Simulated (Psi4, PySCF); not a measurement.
The PySCF input:
```python
from pyscf import gto, scf, mp

mol = gto.Mole()
mol.atom = '''
    C    -1.06514247    0.87482569    0.43475673
    C    -0.05631395   -0.08634724   -0.35637564
    C     1.36727898    0.35345142    0.03385904
    N    -0.19281555   -1.43681428   -0.14850170
    H    -0.87820380    1.93179625    0.21920061
    H    -0.95925455    0.70554949    1.50642648
    H    -2.09123350    0.63863292    0.15005314
    H    -0.20006760    0.30094421   -1.46976841
    H     1.52370475    1.42090237   -0.14504011
    H     1.53379266    0.13923126    1.08826481
    H     2.09321071   -0.21361486   -0.54565673
    H    -1.14717516   -1.71732097   -0.43740874
'''
mol.basis = 'sto-3g'
mol.charge = -1
mol.verbose = 4
mol.build()

mf = scf.RHF(mol)
mf.kernel()

pt = mp.MP2(mf, frozen=4)
pt.kernel()
print('E(MP2) = %.10f' % pt.e_tot)
```

Question: Give the equivalent Psi4 input.

Answer: One answer among several that fit: 
```
memory 2 GB

molecule mol {
-1 1
  C    -1.065142    0.874826    0.434757
  C    -0.056314   -0.086347   -0.356376
  C     1.367279    0.353451    0.033859
  N    -0.192816   -1.436814   -0.148502
  H    -0.878204    1.931796    0.219201
  H    -0.959255    0.705549    1.506426
  H    -2.091233    0.638633    0.150053
  H    -0.200068    0.300944   -1.469768
  H     1.523705    1.420902   -0.145040
  H     1.533793    0.139231    1.088265
  H     2.093211   -0.213615   -0.545657
  H    -1.147175   -1.717321   -0.437409
}

set basis sto-3g
set reference rhf
set freeze_core true
set mp2_type conv
set scf_type pk
set puream true
set d_convergence 1e-8

energy('mp2')
print_variables()
```

Both were run: PySCF gave -170.541057 Eh and Psi4 -170.541056 Eh, 0.000 mEh apart.
